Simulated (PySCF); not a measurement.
Löwdin shares of the frontier orbitals

Species: C₄H₇NS₂Si.
Cartesian coordinates in Å at the GFN2-xTB level; atoms count from 1:
```xyz
15
C4H7NS2Si angstrom
C      3.1817   -1.0372    0.1781
S      2.9113    0.6026   -0.5732
S      1.6008    1.4422    0.7392
C      0.0429    0.9279    0.0858
C     -1.1104    1.1306    0.7096
Si    -2.7683    0.5744    0.0272
C     -2.9385   -1.2252    0.5154
N     -3.0129   -2.3289    0.8136
H      2.2424   -1.5805    0.2188
H      3.6006   -0.9136    1.1714
H      3.8862   -1.5511   -0.4666
H      0.1224    0.4409   -0.8742
H     -1.0861    1.6292    1.6699
H     -3.8673    1.3026    0.6596
H     -2.8091    0.5942   -1.4362
```

Computed, not measured: TDDFT wB97X-D/def2-SVPD, vertical, gas phase, core orbitals frozen in the response in PySCF.

Kohn–Sham orbitals with the atoms that hold most of them (Löwdin shares over 4%, at most four atoms; ? is withheld):

```
orbital  ε (eV)                            atoms
 LUMO+2    1.40  Si6 25%, C7 19%, N8 18%, H14 8%
 LUMO+1    0.68     S2 35%, S3 34%, C4 7%, C5 5%
   LUMO    0.43                                ?
   HOMO       ?                                ?
 HOMO-1   -9.24    S2 66%, S3 11%, C1 10%, C4 5%
 HOMO-2  -11.22   S2 31%, S3 17%, C4 16%, C5 13%
 HOMO-3  -11.43   C5 17%, N8 15%, S3 14%, C7 12%
```

Give the leading atoms of the LUMO.

C4 (bonded to C, S and H) 26%; C5 (bonded to C, Si and H) 22%; Si6 (bonded to 2 C and 2 H) 13%; S3 (bonded to C and S) 12%. By element: carbon 48% or more, silicon 13%, sulfur 12% or more.

Give the leading atoms of the HOMO.

S3 (bonded to C and S) 46%; C5 (bonded to C, Si and H) 20%; C4 (bonded to C, S and H) 14%; S2 (bonded to C and S) 8%. By element: sulfur 54%, carbon 34% or more.

What is the HOMO energy, and the HOMO–LUMO gap?

ε(HOMO) = -8.86 eV; the gap is 9.29 eV (0.3415 hartree).

The HOMO–LUMO gap is 9.29 eV. Where does the response calculation put the lowest singlet, and from which orbitals?

S1 is at 4.82 eV (f = 0.0021), 4.47 eV below the gap, made of HOMO→LUMO+1 (74%), HOMO→LUMO (15%). Its leading pair isn't HOMO and LUMO; the energies of that pair differ by 9.54 eV. Without the coupling terms of the response equations the lowest excitation would equal the gap.

One configuration dominates each of S1, S2, S3 and S4. Which, and how do the shares of the two leading atoms of either orbital change from the occupied to the empty one?

- S1 (4.82 eV, f 0.0021), HOMO→LUMO+1 (74%): S3 46% → 34%, C5 20% → 5%, S2 8% → 35%
- S2 (4.94 eV, f 0.0045), HOMO-1→LUMO+1 (75%): S2 66% → 35%, S3 11% → 34%
- S3 (5.37 eV, f 0.390), HOMO→LUMO (79%): S3 46% → 12%, C5 20% → 22%, C4 14% → 26%
- S4 (5.80 eV, f 0.0023), HOMO-1→LUMO (77%): S2 66% → at most 12%, S3 11% → 12%, C4 5% → 26%, C5 at most 5% → 22%

Löwdin shares depend on the basis, the more so with diffuse functions.

One conformer stands for the species.

The TDDFT wB97X-D/def2-SVPD run behind this (15 atoms in its input) took 2.9 min on one thread of Intel Xeon at 2.5 GHz, with a peak memory of 1 GiB. The host was shared with other jobs.
